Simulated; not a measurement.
Bk2+, 95 electrons, occupied as [Rn] 5f8 7s1 (not the ground configuration).

Calculated with a radial shooting solver on a logarithmic mesh with Libxc functionals: Dirac Kohn-Sham, PBE, spin-unpolarised, spherical densities, point nucleus; open shells are shared between the two j in proportion to 2j + 1.

Energy parts (eV):
| part | energy |
|---|---|
| total | -876976.21 |
| kinetic | 1112263.59 |
| electron-nucleus | -2297414.16 |
| Hartree | 322556.30 |
| exchange-correlation | -14381.94 |

Orbitals (lengths in bohr, moments of r in powers of bohr; r(max) is where P^2 peaks; r(90%) holds 90 % of the orbital's charge):
| orbital | occ. | eigenvalue (eV) | <1/r> | r(max) | r(90%) | <r^4> | small-component weight |
|---|---|---|---|---|---|---|---|
| 1s1/2 | 2 | -132030.3 | 136.2 | 0.007332 | 0.0234 | 1.462e-07 | 1.45e-01 |
| 2s1/2 | 2 | -25180.27 | 34.81 | 0.04463 | 0.0826 | 0.00001930 | 3.45e-02 |
| 2p1/2 | 2 | -24309.65 | 34.64 | 0.03137 | 0.0712 | 0.00001088 | 3.46e-02 |
| 2p3/2 | 4 | -19307.15 | 24.24 | 0.04098 | 0.0857 | 0.00002260 | 2.86e-02 |
| 3s1/2 | 2 | -6476.919 | 12.56 | 0.1264 | 0.201 | 0.0006859 | 1.19e-02 |
| 3p1/2 | 2 | -6083.436 | 12.44 | 0.1167 | 0.193 | 0.0005769 | 1.19e-02 |
| 3p3/2 | 4 | -4914.575 | 9.677 | 0.1356 | 0.220 | 0.0009812 | 1.01e-02 |
| 3d3/2 | 4 | -4309.447 | 9.581 | 0.1039 | 0.196 | 0.0006121 | 9.99e-03 |
| 3d5/2 | 6 | -4080.145 | 9.058 | 0.1088 | 0.203 | 0.0007099 | 9.56e-03 |
| 4s1/2 | 2 | -1714.983 | 5.385 | 0.2806 | 0.420 | 0.01355 | 4.42e-03 |
| 4p1/2 | 2 | -1535.382 | 5.265 | 0.2762 | 0.422 | 0.01364 | 4.31e-03 |
| 4p3/2 | 4 | -1222.541 | 4.319 | 0.3123 | 0.474 | 0.02191 | 3.62e-03 |
| 4d3/2 | 4 | -942.3032 | 4.144 | 0.2993 | 0.478 | 0.02227 | 3.41e-03 |
| 4d5/2 | 6 | -885.9699 | 3.960 | 0.3094 | 0.494 | 0.02528 | 3.25e-03 |
| 4f5/2 | 6 | -516.8952 | 3.713 | 0.2599 | 0.491 | 0.02461 | 2.91e-03 |
| 4f7/2 | 8 | -501.5680 | 3.643 | 0.2643 | 0.499 | 0.02614 | 2.84e-03 |
| 5s1/2 | 2 | -404.5142 | 2.426 | 0.5749 | 0.848 | 0.2285 | 1.50e-03 |
| 5p1/2 | 2 | -332.1546 | 2.311 | 0.5886 | 0.884 | 0.2680 | 1.39e-03 |
| 5p3/2 | 4 | -253.4266 | 1.953 | 0.6615 | 0.997 | 0.4352 | 1.14e-03 |
| 5d3/2 | 4 | -148.3663 | 1.734 | 0.7048 | 1.12 | 0.6907 | 9.34e-04 |
| 5d5/2 | 6 | -136.6332 | 1.662 | 0.7279 | 1.16 | 0.7966 | 8.79e-04 |
| 5f5/2 | 3.42857 | -23.8745 | 1.152 | 0.8826 | 1.84 | 5.446 | 4.55e-04 |
| 5f7/2 | 4.57143 | -22.3074 | 1.120 | 0.9004 | 1.90 | 6.266 | 4.33e-04 |
| 6s1/2 | 2 | -73.4336 | 1.021 | 1.208 | 1.87 | 5.374 | 3.69e-04 |
| 6p1/2 | 2 | -51.9010 | 0.9079 | 1.310 | 2.10 | 8.524 | 2.97e-04 |
| 6p3/2 | 4 | -39.0085 | 0.7566 | 1.511 | 2.46 | 15.93 | 2.17e-04 |
| 7s1/2 | 1 | -16.8938 | 0.3910 | 2.914 | 4.61 | 193.9 | 6.22e-05 |

The highest occupied level is 7s1/2 at -16.894 eV. The density falls to 0.001 e/bohr^3 at r = 4.22 bohr.

Cost: the calculation behind this took 0.24 s of wall time on one thread (processor not recorded).
